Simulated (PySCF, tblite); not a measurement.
Isomers of C3H11FOSi3. Computed values, GFN2-xTB/tblite, gas phase, harmonic and unscaled. Errors from tens to a few hundred cm⁻¹ against measured bands are possible. Modes of hydrogen on silicon can be 10 to 20 % off. One conformer each.

Electronic energies: PBE0/pcSseg-1 single points on the GFN2-xTB geometries (PySCF, gas phase).

```
                            SMILES  electronic energy, lowest = 0 (kcal/mol)
      C[SiH](C)[SiH2][Si@@H](F)C=O                                      18.1
  F[C@@H]1C[Si@H](O[SiH3])C[SiH2]1                                       0.0
C[Si@@H]([SiH3])[SiH2][C@@H](F)C=O                                      67.4
```

Problem. How do GFN2-xTB zero-point energies change the relative energies?

Solution. 
```tsv
SMILES	ZPE (kcal/mol)	of it from modes above 1550 cm⁻¹	electronic (kcal/mol)	with ZPE, lowest = 0 (kcal/mol)	lowest mode (cm⁻¹)	rings
F[C@@H]1C[Si@H](O[SiH3])C[SiH2]1	79.7	40.7	0.0	0.0	31	1
C[SiH](C)[SiH2][Si@@H](F)C=O	79.6	44.8	18.1	18.1	18	0
C[Si@@H]([SiH3])[SiH2][C@@H](F)C=O	76.9	42.6	67.4	64.6	11	0
```

The zero-point energies span 2.8 kcal/mol, from `C[Si@@H]([SiH3])[SiH2][C@@H](F)C=O` to `F[C@@H]1C[Si@H](O[SiH3])C[SiH2]1`. The order is unchanged.

Problem. And how do the electronic energies of GFN2-xTB itself compare?

Solution. `F[C@@H]1C[Si@H](O[SiH3])C[SiH2]1` 0.0; `C[SiH](C)[SiH2][Si@@H](F)C=O` 66.8; `C[Si@@H]([SiH3])[SiH2][C@@H](F)C=O` 95.7 kcal/mol, lowest = 0. Against the energies above, taken from the same isomer `F[C@@H]1C[Si@H](O[SiH3])C[SiH2]1`, the largest difference is 48.7 kcal/mol.

Wall time of the runs with 19 atoms in the input: PBE0/pcSseg-1 NMR shielding in PySCF (3 runs), 76 to 80 s each. They ran on one thread of Arm Neoverse N1. The times give a sense of scale. The hosts were shared with other jobs, which can slow a run.
